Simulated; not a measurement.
V2+, 21 electrons, occupied as [Ar] 3d3 (the NIST ground configuration). Calculated with a radial shooting solver on a logarithmic mesh with Libxc functionals: scalar-relativistic Kohn-Sham, BLYP, spin-polarised, spherical densities, point nucleus; open shells are filled with parallel spins first.

Normalised radial functions P(r) = r R(r), r in bohr:

r	2p down	3s down	3p up
0.002848	0.0033	0.0669	0.0012
0.003709	0.0055	0.0850	0.0020
0.004829	0.0090	0.1073	0.0033
0.006289	0.0148	0.1344	0.0053
0.008189	0.0242	0.1666	0.0088
0.01066	0.0395	0.2033	0.0143
0.01388	0.0640	0.2433	0.0232
0.01808	0.1028	0.2834	0.0372
0.02354	0.1629	0.3177	0.0589
0.03065	0.2537	0.3371	0.0916
0.03991	0.3866	0.3285	0.1391
0.05197	0.5723	0.2761	0.2050
0.06768	0.8165	0.1652	0.2901
0.08812	1.1117	-0.0099	0.3891
0.1147	1.4271	-0.2337	0.4855
0.1494	1.7015	-0.4568	0.5474
0.1946	1.8493	-0.5935	0.5280
0.2533	1.7903	-0.5435	0.3789
0.3299	1.5010	-0.2460	0.0778
0.4296	1.0520	0.2541	-0.3375
0.5593	0.5896	0.7821	-0.7556
0.7283	0.2505	1.1084	-1.0267
0.9484	0.0750	1.0925	-1.0439
1.235	0.0145	0.8010	-0.8306
1.608	0.0016	0.4386	-0.5181
2.094	0.0001	0.1742	-0.2465
2.726	0.0000	0.0471	-0.0845
3.55	0.0000	0.0078	-0.0191
4.623	0.0000	0.0007	-0.0025
6.019	0.0000	0.0000	-0.0002
7.838	0.0000	0.0000	0.0000

2p down: eigenvalue -519.06 eV, 0 radial nodes, <r> = 0.274 bohr, 90 % of the charge inside 0.450 bohr. 3s down: eigenvalue -84.679 eV, 2 radial nodes at r = 0.0870, 0.379 bohr, <r> = 0.950 bohr, 90 % of the charge inside 1.42 bohr. 3p up: eigenvalue -61.472 eV, 1 radial node at r = 0.348 bohr, <r> = 1.01 bohr, 90 % of the charge inside 1.56 bohr.

Cost: the run behind this took 0.14 s of wall time on one thread (processor not recorded).
